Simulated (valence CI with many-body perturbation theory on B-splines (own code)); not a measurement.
The numbers below are computed, except where a source is named.
## Ts104+: magnetic and hyperfine properties of the levels

Level of theory: valence CI with perturbative core correlation (CI+MBPT): three valence electrons over a frozen Dirac-Fock core [Ne], radial functions for each j: 11 s, 11 p, 9 d, 7 f, 5 g, 2 h, 1 i, with the one-electron correlation potential Σ1, the two-electron term Σ2, the three-electron term Σ3, Breit, model QED; selected CI, second order for the rest (own B-spline code, finite nucleus).

No measured spectrum was set against this ion. As an estimate, large intervals hold to a few tenths of a per cent, small ones and those within an open d or f shell to about a per cent. The start configuration was taken from a lighter ion of the sequence.

A/g_I is the dipole constant over the nuclear g factor μ/I (μ in nuclear magnetons, uniformly magnetised nucleus), B/Q the quadrupole constant per barn. Both hold the static response of the core; the bare values leave it out. Large factors of s and p1/2 electrons are usually good to 5 to 10 %; those of open d and f shells near neutrality can be off by tens of per cent, and small factors of p3/2, d and f electrons come from cancelling terms and can be off by a factor of two or in sign, in half-filled shells by more. B is blank for J = 1/2, where it vanishes, and for nearly pure S terms. Energies count from the lowest level.

Levels are named by their leading jj configuration (3d3/2^4 stands for four electrons in 3d with j = 3/2), which in mixed levels can hold well under half, so a name can repeat and another be missing. Letters in brackets count levels of one name in rising energy.

```
                        Level  E (Ry)      g  A/g_I (MHz)  A/g_I bare  B/Q (MHz/b)  B/Q bare
           (3s^2 3p1/2) J=1/2    0.00  0.605     4.65e+07    4.59e+07                       
           (3s 3p1/2^2) J=1/2   24.01  1.964     9.68e+07    9.52e+07                       
           (3s^2 3p3/2) J=3/2  288.09  1.295      1160000     1140000      2720000   2700000
   (3s 3p1/2 3p3/2) J=3/2 [a]  307.46  1.564     1.52e+07    1.50e+07      2260000   2240000
       (3s 3p1/2 3p3/2) J=5/2  309.92  1.290     2.94e+07    2.89e+07      2560000   2540000
   (3s 3p1/2 3p3/2) J=3/2 [b]  312.19  0.972      6030000     5970000       929000    924000
       (3s 3p1/2 3p3/2) J=1/2  313.93  1.300    -4.60e+07   -4.52e+07                       
           (3s^2 3d3/2) J=3/2  319.58  0.810       449000      489000       723000    727000
   (3s 3p1/2 3d3/2) J=3/2 [a]  334.60  0.653     -4720000    -4590000       813000    816000
        (3p1/2^2 3p3/2) J=3/2  336.88  1.092      5150000     5090000      1830000   1810000
       (3s 3p1/2 3d3/2) J=5/2  337.53  0.972     2.91e+07    2.86e+07       428000    438000
       (3s 3p1/2 3d3/2) J=1/2  341.82  0.413    -4.69e+07   -4.60e+07                       
   (3s 3p1/2 3d3/2) J=3/2 [b]  343.51  1.217     2.07e+07    2.03e+07       722000    720000
        (3p1/2^2 3d3/2) J=3/2  364.03  0.759       625000      645000       505000    515000
           (3s^2 3d5/2) J=5/2  367.04  1.165       281000      291000       480000    478000
   (3s 3p1/2 3d5/2) J=5/2 [a]  386.82  1.331      7590000     7470000       450000    447000
       (3s 3p1/2 3d5/2) J=7/2  388.97  1.198     2.07e+07    2.04e+07       324000    323000
   (3s 3p1/2 3d5/2) J=5/2 [b]  390.49  1.008      1050000     1070000       403000    401000
       (3s 3p1/2 3d5/2) J=3/2  390.78  1.112    -2.83e+07   -2.78e+07       250000    249000
        (3p1/2^2 3d5/2) J=5/2  415.65  1.166       192000      224000       415000    413000
           (3s 3p3/2^2) J=5/2  597.14  1.422     2.04e+07    2.00e+07       169000    168000
           (3s 3p3/2^2) J=1/2  602.20  1.933     9.72e+07    9.56e+07                       
           (3s 3p3/2^2) J=3/2  603.05  1.166    -1.81e+07   -1.77e+07      -139000   -138000
        (3p1/2 3p3/2^2) J=5/2  622.26  1.173     1.43e+07    1.41e+07        71000     70500
        (3p1/2 3p3/2^2) J=3/2  623.35  1.417     -2210000    -2170000      -115000   -115000
        (3p1/2 3p3/2^2) J=1/2  625.57  1.053     6.48e+07    6.37e+07                       
   (3s 3p3/2 3d3/2) J=3/2 [a]  626.17  1.211      3320000     3280000       136000    128000
   (3s 3p3/2 3d3/2) J=1/2 [a]  626.45  1.647     1.78e+07    1.75e+07                       
       (3s 3p3/2 3d3/2) J=7/2  627.04  1.167     1.46e+07    1.44e+07      3210000   3200000
   (3s 3p3/2 3d3/2) J=5/2 [a]  627.23  1.119      4870000     4810000      1630000   1610000
   (3s 3p3/2 3d3/2) J=3/2 [b]  631.26  0.987      5400000     5340000     -1340000  -1320000
   (3s 3p3/2 3d3/2) J=5/2 [b]  632.36  0.977     -1730000    -1670000      1150000   1150000
   (3s 3p3/2 3d3/2) J=1/2 [b]  633.62  0.598     3.02e+07    2.98e+07                       
(3p1/2 3p3/2 3d3/2) J=5/2 [a]  647.94  0.933     1.01e+07     9950000      -209000   -204000
(3p1/2 3p3/2 3d3/2) J=3/2 [a]  649.11  0.848      6590000     6510000     -1520000  -1500000
(3p1/2 3p3/2 3d3/2) J=1/2 [a]  649.61  0.151     2.29e+07    2.25e+07                       
    (3p1/2 3p3/2 3d3/2) J=7/2  650.12  0.973      7400000     7300000      3170000   3150000
(3p1/2 3p3/2 3d3/2) J=3/2 [b]  653.60  0.949     -7490000    -7340000       206000    200000
(3p1/2 3p3/2 3d3/2) J=5/2 [b]  653.68  1.079      -628000     -600000      2300000   2290000
(3p1/2 3p3/2 3d3/2) J=1/2 [b]  654.29  1.683     2.58e+07    2.53e+07
```

Cost: the run behind this took 1.8 min (wall time) on one thread of Intel Xeon at 2.8 GHz (Skylake/Cascade Lake). The host was shared with other jobs.
